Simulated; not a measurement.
Results of a calculation; reference values are marked as such.
All-electron atom: Cf3+ in [Rn] 5f7 7p2 (not the ground configuration). Code: a radial shooting solver on a logarithmic mesh with Libxc functionals. Model: Dirac Kohn-Sham, PBE, spin-unpolarised, spherical densities, finite nucleus; open shells are shared between the two j in proportion to 2j + 1; Fermi nuclear charge, rms radius 5.84 fm (estimated from 0.836 A^(1/3) + 0.57 fm).

Spin-orbit splittings of the eigenvalues, e(l+1/2) - e(l-1/2), with zeta = 2 splitting/(2l+1) and mean radii in bohr:

| shell | occ. | splitting (eV) | zeta (eV) | <r> j=l-1/2 | <r> j=l+1/2 |
|---|---|---|---|---|---|
| 2p | 6 | 5266 | 3510 | 0.04100 | 0.05209 |
| 3p | 6 | 1233 | 822.2 | 0.1250 | 0.1448 |
| 3d | 10 | 240.6 | 96.24 | 0.1244 | 0.1301 |
| 4p | 6 | 331.7 | 221.2 | 0.2858 | 0.3239 |
| 4d | 10 | 59.55 | 23.82 | 0.3182 | 0.3292 |
| 4f | 14 | 16.33 | 4.665 | 0.3131 | 0.3184 |
| 5p | 6 | 84.68 | 56.46 | 0.6079 | 0.6872 |
| 5d | 10 | 12.74 | 5.096 | 0.7522 | 0.7788 |
| 5f | 7 | 1.950 | 0.5572 | 1.041 | 1.063 |
| 6p | 6 | 15.67 | 10.45 | 1.374 | 1.579 |
| 7p | 2 | 2.842 | 1.895 | 3.182 | 3.546 |

Cost: the run behind this needed 0.21 s of wall time on one thread (processor not recorded).
